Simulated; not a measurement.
Results of a calculation; reference values are marked as such.
Exchange energies: the exact (Fock) value of the Kohn-Sham orbitals and density-functional approximations, as 100 (|E| - |E exact|)/|E exact|, negative where the magnitude is too small. Species: C5+ 1s1; Lu+ [Xe] 4f14 6s2; Pb4+ [Xe] 4f14 5d10; Mc [Rn] 5f14 6d10 7s2 7p3. Code: a radial shooting solver on a logarithmic mesh with Libxc functionals. Model: non-relativistic Kohn-Sham, PBE, spin-polarised, spherical densities, point nucleus. Every spin shell is full or empty, so the densities are truly spherical. Functionals are evaluated on that one density, not self-consistently.

functional            C5+       Lu+      Pb4+        Mc
exact (hartree)  -1.86876  -282.260  -358.191  -620.459
LDA                -14.20     -3.81     -3.80     -3.26
B88                 -0.81     +0.30     +0.03     +0.01
PBEsol              -6.28     -1.67     -1.81     -1.59
RPBE                -0.34     +0.02     -0.25     -0.28
PW91                -1.72     +0.28     +0.01     0.00
B86b                -1.07     +0.25     -0.03     -0.07
G96                 -0.36     +0.68     +0.44     +0.44
EV93                +3.79     -0.24     -0.54     -0.63
APBE                -0.48     +0.51     +0.21     +0.14
r2SCAN              +0.04     +0.01     -0.20     -0.29
MS2                 +0.05     -0.44     -0.69     -0.72
Tao-Mo              +0.05     -0.61     -0.86     -0.85
TASK                +0.04     -1.80     -1.80     -1.61

Run times: 4 timed runs behind this took 0.1 to 0.56 s of wall time each, on one thread (processor not recorded).
